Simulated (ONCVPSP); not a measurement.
**Cm: ONCV pseudisation with LDA (Perdew-Wang 92), scalar-relativistic reference atom.**

ONCVPSP 4.0.1 was run on this input:

```
# ATOM AND REFERENCE CONFIGURATION
# atsym  z   nc   nv     iexc    psfile
  Cm 96.00   13    4  -001012      upf
#
#   n    l    f
    1    0    2.00
    2    0    2.00
    2    1    6.00
    3    0    2.00
    3    1    6.00
    3    2   10.00
    4    0    2.00
    4    1    6.00
    4    2   10.00
    4    3   14.00
    5    0    2.00
    5    1    6.00
    5    2   10.00
    5    3    7.00
    6    0    2.00
    6    1    6.00
    6    2    1.00
#
# PSEUDOPOTENTIAL AND OPTIMIZATION
# lmax
    3
#
#   l,   rc,      ep,       ncon, nbas, qcut
    0    1.45    0.00    4    8    4.40
    1    2.70    0.00    4    7    5.80
    2    3.05    0.00    4    9    5.60
    3    1.30    0.00    3    7   11.80
#
# LOCAL POTENTIAL
# lloc, lpopt,  rc(5),   dvloc0
    4    1    0.95    6.00
#
# VANDERBILT-KLEINMAN-BYLANDER PROJECTORs
# l, nproj, debl
    0    2    3.50
    1    2    1.80
    2    2    2.10
    3    2    3.10
#
# MODEL CORE CHARGE
# icmod, fcfact, rcfact
    3    2.75    1.30
#
# LOG DERIVATIVE ANALYSIS
# epsh1, epsh2, depsh
   -4.00    5.00    0.02
#
# OUTPUT GRID
# rlmax, drl
    6.00    0.01
#
# TEST CONFIGURATIONS
# ncnf
    4
# nvcnf
#   n    l    f
    5
    5    3    7.00
    6    0    2.00
    6    1    6.00
    6    2    1.00
    7    0    2.00
#
    5
    5    3    7.00
    6    0    2.00
    6    1    6.00
    6    2    1.00
    7    0    1.00
#
    4
    5    3    7.00
    6    0    2.00
    6    1    6.00
    6    2    0.00
#
    5
    5    3    6.00
    6    0    2.00
    6    1    6.00
    6    2    2.00
    7    0    1.00
#
```

Command:

```bash
oncvpsp.x < Cm.dat > Cm.out
```

The program printed (shortened: citation, most of the input echo, consistency checks and plot data are left out):

```
ONCVPSP  (Optimized Norm-Conservinng Vanderbilt PSeudopotential)
scalar-relativistic version 4.0.1

#   n    l    f        energy (Ha)
    1    0    2.00    -4.7371853E+03
    2    0    2.00    -9.0099924E+02
    2    1    6.00    -7.3624304E+02
    3    0    2.00    -2.3106449E+02
    3    1    6.00    -1.8584276E+02
    3    2   10.00    -1.4935258E+02
    4    0    2.00    -6.0790741E+01
    4    1    6.00    -4.6057322E+01
    4    2   10.00    -3.2192680E+01
    4    3   14.00    -1.7810422E+01
    5    0    2.00    -1.4275428E+01
    5    1    6.00    -9.6069151E+00
    5    2   10.00    -4.9623165E+00
    5    3    7.00    -7.6787984E-01
    6    0    2.00    -2.5839484E+00
    6    1    6.00    -1.4719776E+00
    6    2    1.00    -5.4360776E-01

Reference configufation results
  iterations    24
  all-electron total energy (Ha)   -3.12096216D+04

Begin loop to  construct optimized pseudo wave functions
and semi-local pseudopoentials for all angular momenta

   Wellstate for l =  0  n =  8
     eigenvalue =   0.9161
     asymptotic potential =   1.4161
     half-point radius =  3.1327

Calculating optimized projector #   1

 for l=   0

    Fraction of norm inside rc  0.631977
    Optimizing pswf for qcut=   4.41 a_B^-1,  ecut=   9.74 Ha
    Residual kinetic energy error=  3.66D-02 Ha

    Energy error per electron        Cutoff
         Ha          eV             Ha
         0.01000     0.27211       23.35
         0.00100     0.02721       75.67
         0.00010     0.00272       88.48
         0.00001     0.00027      120.65

Calculating optimized projector #   2

 for l=   0

    Fraction of norm inside rc  0.039315
    Optimizing pswf for qcut=   4.41 a_B^-1,  ecut=   9.74 Ha
    Residual kinetic energy error=  1.71D-02 Ha

    Energy error per electron        Cutoff
         Ha          eV             Ha
         0.01000     0.27211       10.84
         0.00100     0.02721       27.00
         0.00010     0.00272       71.17
         0.00001     0.00027      109.12

WARNING wellstate: moderately localized bound state found for n= 7 l=  1
WARNING scattering state with energy  0.05000000
WARNING will be used for the first projector

   Wellstate for l =  1  n =  8
     eigenvalue =   0.0500
     asymptotic potential =   0.5500
     half-point radius =  7.2273

Calculating optimized projector #   1

 for l=   1

    Fraction of norm inside rc  0.950918
    Optimizing pswf for qcut=   5.81 a_B^-1,  ecut=  16.85 Ha
    Residual kinetic energy error=  4.04D-08 Ha

    Energy error per electron        Cutoff
         Ha          eV             Ha
         0.01000     0.27211        4.38
         0.00100     0.02721        5.60
         0.00010     0.00272        8.79
         0.00001     0.00027       12.06

Calculating optimized projector #   2

 for l=   1

    Fraction of norm inside rc  0.099038
    Optimizing pswf for qcut=   5.81 a_B^-1,  ecut=  16.85 Ha
    Residual kinetic energy error=  1.73D-07 Ha

    Energy error per electron        Cutoff
         Ha          eV             Ha
         0.01000     0.27211        3.74
         0.00100     0.02721        5.55
         0.00010     0.00272       10.99
         0.00001     0.00027       13.53

   Wellstate for l =  2  n =  9
     eigenvalue =   1.5564
     asymptotic potential =   2.0564
     half-point radius =  5.6631

Calculating optimized projector #   1

 for l=   2

    Fraction of norm inside rc  0.729292
    Optimizing pswf for qcut=   5.60 a_B^-1,  ecut=  15.67 Ha
    Residual kinetic energy error=  7.53D-10 Ha

    Energy error per electron        Cutoff
         Ha          eV             Ha
         0.01000     0.27211        4.49
         0.00100     0.02721        6.27
         0.00010     0.00272        7.87
         0.00001     0.00027        9.26

Calculating optimized projector #   2

 for l=   2

    Fraction of norm inside rc  0.165495
    Optimizing pswf for qcut=   5.60 a_B^-1,  ecut=  15.67 Ha
    Residual kinetic energy error=  6.09D-08 Ha

    Energy error per electron        Cutoff
         Ha          eV             Ha
         0.01000     0.27211        5.39
         0.00100     0.02721        6.98
         0.00010     0.00272        8.77
         0.00001     0.00027       11.62

   Wellstate for l =  3  n =  7
     eigenvalue =   2.3321
     asymptotic potential =   2.8321
     half-point radius =  2.9887

Calculating optimized projector #   1

 for l=   3

    Fraction of norm inside rc  0.645751
    Optimizing pswf for qcut=  11.79 a_B^-1,  ecut=  69.48 Ha
    Residual kinetic energy error=  9.08D-06 Ha

    Energy error per electron        Cutoff
         Ha          eV             Ha
         0.01000     0.27211       47.60
         0.00100     0.02721       56.17
         0.00010     0.00272       62.95
         0.00001     0.00027       70.61

Calculating optimized projector #   2

 for l=   3

    Fraction of norm inside rc  0.051642
    Optimizing pswf for qcut=  11.79 a_B^-1,  ecut=  69.48 Ha
    Residual kinetic energy error=  1.11D-05 Ha

    Energy error per electron        Cutoff
         Ha          eV             Ha
         0.01000     0.27211       44.43
         0.00100     0.02721       55.11
         0.00010     0.00272       63.00
         0.00001     0.00027       70.67

Construct Vanderbilt / Kleinmman-Bylander projectors

B matrix Hermiticity error, ll=   0
   1   2   -4.7243E-04

  Orthonormal projector coefficients  1.9292E+01  3.8270E+00

B matrix Hermiticity error, ll=   1
   1   2   -1.2245E-04

  Orthonormal projector coefficients  1.0396E+01  7.9293E-01

B matrix Hermiticity error, ll=   2
   1   2    1.0526E-04

  Orthonormal projector coefficients  6.9783E+00  4.6851E-01

B matrix Hermiticity error, ll=   3
   1   2   -5.4014E-04

  Orthonormal projector coefficients -3.6325E+00 -1.0183E+00

Model core correction analysis
  based on d2Exc/dn_idn_j

d2excae - all-electron derivatives

   -1.515444D-02   -1.470922D-02   -1.137407D-02   -5.674922D-03
   -1.470911D-02   -1.987870D-02   -1.639590D-02   -6.630182D-03
   -1.137392D-02   -1.639586D-02   -1.829308D-02   -1.246797D-02
   -5.674072D-03   -6.629965D-03   -1.246648D-02   -2.422881D-02

d2excps - pseudofunction derivatives with no core correction

   -3.000367D-02   -2.369148D-02   -1.764509D-02   -6.904781D-03
   -2.369155D-02   -2.589604D-02   -2.018598D-02   -8.199476D-03
   -1.764521D-02   -2.018611D-02   -1.942655D-02   -1.295368D-02
   -6.903976D-03   -8.199335D-03   -1.295219D-02   -2.444076D-02

rms 2nd derivative error    5.783656E-03

rmatch, rhocmatch    1.0451   10.3444

Teter function model core charge with specified parameters

d2excps - pseudofunction derivatives with core correction

   -2.281429D-02   -1.955468D-02   -1.502082D-02   -6.510811D-03
   -1.955459D-02   -2.262453D-02   -1.811338D-02   -7.782430D-03
   -1.502076D-02   -1.811341D-02   -1.808093D-02   -1.266566D-02
   -6.509977D-03   -7.782250D-03   -1.266416D-02   -2.435659D-02

rms 2nd derivative error    3.060436E-03

Pseudoatom total energy  -96.150940

Diagnostic tests using Vanderbilt-Kleinman-Bylander pseudopotentials
  1 or more projectors used as specified by nproj input data

   l    rcore       rmatch      e in        delta e   norm test  slope test

   0   1.4523335   1.4964295  -2.5839484  -0.0000165   1.0002337   1.0002664
   0   1.4523335   1.4964295   0.9160516   0.0000168   1.0005649   1.0005649

   1   2.7055549   2.7877014  -1.4719776  -0.0000014   1.0000271   1.0000255
   1   2.7055549   2.7877014   0.0500000   0.0000080   1.0000933   1.0000933

   2   3.0677075   3.1608498  -0.5436078  -0.0000005   1.0000254   1.0000306
   2   3.0677075   3.1608498   1.5563922   0.0000145   1.0001688   1.0001688

   3   1.3040754   1.3436700  -0.7678798  -0.0000344   1.0001990   1.0001041
   3   1.3040754   1.3436700   2.3321202  -0.0000186   1.0007193   1.0007193

 Testing for bound ghosts
   n   l    E NL Schr. Eq   E Basis Diag.   E Cutoff

       0                       -4.601458    124.22  WARNING - GHOST(-)
   1   0       -2.583965       -2.583875    124.22

   2   1       -1.471979       -1.471935     30.70

   3   2       -0.543608       -0.543569     47.13

   4   3       -0.767914       -0.763784    174.04

 Testing for highly-localized positive-energy ghosts
       l    <radius>/rc     E Basis Diag.   E Cutoff

       1        0.193507       -0.997333     30.70  WARNING - GHOST(+)

       2        0.391742        2.636572     47.13  WARNING - GHOST(+)

Test configuration 0

   n   l     f        eae           eps        diff
   1   0  2.0000-4737.18529059
   2   0  2.0000 -900.99924024
   2   1  6.0000 -736.24304069
   3   0  2.0000 -231.06449231
   3   1  6.0000 -185.84275868
   3   2 10.0000 -149.35257794
   4   0  2.0000  -60.79074057
   4   1  6.0000  -46.05732162
   4   2 10.0000  -32.19268033
   4   3 14.0000  -17.81042179
   5   0  2.0000  -14.27542766
   5   1  6.0000   -9.60691509
   5   2 10.0000   -4.96231652
   5   3  7.0000   -0.76787984   -0.76791424   -3.44D-05
   6   0  2.0000   -2.58394839   -2.58396487   -1.65D-05
   6   1  6.0000   -1.47197761   -1.47197896   -1.36D-06
   6   2  1.0000   -0.54360776   -0.54360822   -4.63D-07

    Total energies and differences
      AE_ref= -3.12096216D+04  AE_tst= -3.12096216D+04  dif=  0.00D+00
      PS_ref= -9.61509399D+01  PS_tst= -9.61509399D+01  dif= -1.14D-13
      PSP excitation error=  1.14D-13

Test configuration 1

   n   l     f        eae           eps        diff
   1   0  2.0000-4736.66744957
   2   0  2.0000 -900.48388226
   2   1  6.0000 -735.72765825
   3   0  2.0000 -230.55023761
   3   1  6.0000 -185.32850932
   3   2 10.0000 -148.83836721
   4   0  2.0000  -60.27626187
   4   1  6.0000  -45.54282625
   4   2 10.0000  -31.67822337
   4   3 14.0000  -17.29608407
   5   0  2.0000  -13.76116688
   5   1  6.0000   -9.09253961
   5   2 10.0000   -4.44773792
   5   3  7.0000   -0.25438686   -0.25428017    1.07D-04
   6   0  2.0000   -2.06834934   -2.06852992   -1.81D-04
   6   1  6.0000   -0.95928847   -0.95958289   -2.94D-04
   6   2  1.0000   -0.07999089   -0.08004053   -4.96D-05
   7   0  2.0000   -0.17289390   -0.17288324    1.07D-05

    Total energies and differences
      AE_ref= -3.12096216D+04  AE_tst= -3.12103756D+04  dif= -7.54D-01
      PS_ref= -9.61509399D+01  PS_tst= -9.69054272D+01  dif= -7.54D-01
      PSP excitation error=  4.17D-04

Test configuration 2

   n   l     f        eae           eps        diff
   1   0  2.0000-4736.90767035
   2   0  2.0000 -900.72309787
   2   1  6.0000 -735.96688342
   3   0  2.0000 -230.78908627
   3   1  6.0000 -185.56735734
   3   2 10.0000 -149.07718957
   4   0  2.0000  -60.51521491
   4   1  6.0000  -45.78178748
   4   2 10.0000  -31.91716935
   4   3 14.0000  -17.53498864
   5   0  2.0000  -14.00006567
   5   1  6.0000   -9.33148654
   5   2 10.0000   -4.68676251
   5   3  7.0000   -0.49315970   -0.49314386    1.58D-05
   6   0  2.0000   -2.30790466   -2.30803411   -1.29D-04
   6   1  6.0000   -1.19813417   -1.19831752   -1.83D-04
   6   2  1.0000   -0.29738338   -0.29741628   -3.29D-05
   7   0  1.0000   -0.37418333   -0.37418222    1.11D-06

    Total energies and differences
      AE_ref= -3.12096216D+04  AE_tst= -3.12101045D+04  dif= -4.83D-01
      PS_ref= -9.61509399D+01  PS_tst= -9.66340819D+01  dif= -4.83D-01
      PSP excitation error=  2.63D-04

Test configuration 3

   n   l     f        eae           eps        diff
   1   0  2.0000-4737.55941096
   2   0  2.0000 -901.37405813
   2   1  6.0000 -736.61789060
   3   0  2.0000 -231.43677112
   3   1  6.0000 -186.21499889
   3   2 10.0000 -149.72516809
   4   0  2.0000  -61.16277460
   4   1  6.0000  -46.42935701
   4   2 10.0000  -32.56474094
   4   3 14.0000  -18.18224355
   5   0  2.0000  -14.64710333
   5   1  6.0000   -9.97881622
   5   2 10.0000   -5.33488523
   5   3  7.0000   -1.13749217   -1.13676700    7.25D-04
   6   0  2.0000   -2.95674166   -2.95669896    4.27D-05
   6   1  6.0000   -1.83507977   -1.83507453    5.24D-06

    Total energies and differences
      AE_ref= -3.12096216D+04  AE_tst= -3.12089237D+04  dif=  6.98D-01
      PS_ref= -9.61509399D+01  PS_tst= -9.54525460D+01  dif=  6.98D-01
      PSP excitation error= -5.13D-04

Test configuration 4

   n   l     f        eae           eps        diff
   1   0  2.0000-4737.09323924
   2   0  2.0000 -900.91794521
   2   1  6.0000 -736.16110766
   3   0  2.0000 -230.99734158
   3   1  6.0000 -185.77561777
   3   2 10.0000 -149.28469196
   4   0  2.0000  -60.72086804
   4   1  6.0000  -45.98685003
   4   2 10.0000  -32.12209946
   4   3 14.0000  -17.74143977
   5   0  2.0000  -14.20036852
   5   1  6.0000   -9.52715028
   5   2 10.0000   -4.87267333
   5   3  6.0000   -0.63763110   -0.63413187    3.50D-03
   6   0  2.0000   -2.43268440   -2.43105736    1.63D-03
   6   1  6.0000   -1.29128617   -1.29526372   -3.98D-03
   6   2  2.0000   -0.33821999   -0.33753368    6.86D-04
   7   0  1.0000   -0.39675603   -0.39689625   -1.40D-04

    Total energies and differences
      AE_ref= -3.12096216D+04  AE_tst= -3.12098555D+04  dif= -2.34D-01
      PS_ref= -9.61509399D+01  PS_tst= -9.63882977D+01  dif= -2.37D-01
      PSP excitation error=  3.44D-03
```

Note: ghosts flagged at negative energy: s at -125.2 eV, p at -27.1 eV; GHOST(+) flagged for d at 71.7 eV. A true bound ghost makes a file unfit for plane-wave use.

The run took about 6.8 s on one core of a shared server CPU.
